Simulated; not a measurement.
All-electron atom: the chromium ion Cr4+ in [Ar] 3d2 (the NIST ground configuration).

All-electron calculation, non-relativistic Kohn-Sham, BLYP, spin-polarised, spherical densities, point nucleus; open shells are filled with parallel spins first. Program: a radial shooting solver on a logarithmic mesh with Libxc functionals.

Energy parts (eV):
part                      energy
total                 -28316.125
kinetic                28295.616
electron-nucleus      -66057.101
Hartree                10720.825
exchange-correlation   -1275.464

Orbitals (lengths in bohr, moments of r in powers of bohr; r(max) is where P^2 peaks; r(90%) holds 90 % of the orbital's charge):
| orbital | occ. | eigenvalue (eV) | r(90%) | r(max) |
|---|---|---|---|---|
| 1s up | 1 | -5897.507 | 0.114 | 0.04224 |
| 1s down | 1 | -5897.515 | 0.114 | 0.04224 |
| 2s up | 1 | -721.4925 | 0.459 | 0.2462 |
| 2s down | 1 | -720.4371 | 0.459 | 0.2461 |
| 2p up | 3 | -622.5921 | 0.428 | 0.1988 |
| 2p down | 3 | -621.7915 | 0.428 | 0.1987 |
| 3s up | 1 | -132.2291 | 1.31 | 0.7735 |
| 3s down | 1 | -129.6360 | 1.32 | 0.7741 |
| 3p up | 3 | -104.1756 | 1.40 | 0.7838 |
| 3p down | 3 | -101.6412 | 1.41 | 0.7849 |
| 3d up | 2 | -59.2885 | 1.66 | 0.7587 |
| 3d down | 0 | -56.8743 | 1.69 | 0.7631 |

The highest occupied level is 3d up at -59.288 eV. For comparison, the ionisation energy in NIST's Atomic Spectra Database is 69.46 eV (semi-empirical). In exact Kohn-Sham theory the highest level is minus the ionisation energy, but local and semilocal functionals leave it too shallow, through self-interaction and a potential that decays too fast; potentials with the right tail come closer. The density falls to 0.001 e/bohr^3 at r = 2.54 bohr. Summed over all electrons, <r^2> = 10.96 bohr^2, which gives a Langevin (diamagnetic) susceptibility term of -8.68 x 10^-6 cm^3/mol. Virial ratio -V/T = 2.00072. The spin density at the nucleus is -0.4067 e/bohr^3 (1s -0.0101, 2s -0.8229, 3s 0.4263), a Fermi contact field of -21.3 T. The electron density at the nucleus is 9330 e/bohr^3. Spin moment in Bohr magnetons: 2.

Run time: the run behind this took 0.11 s of wall time on one thread (processor not recorded).
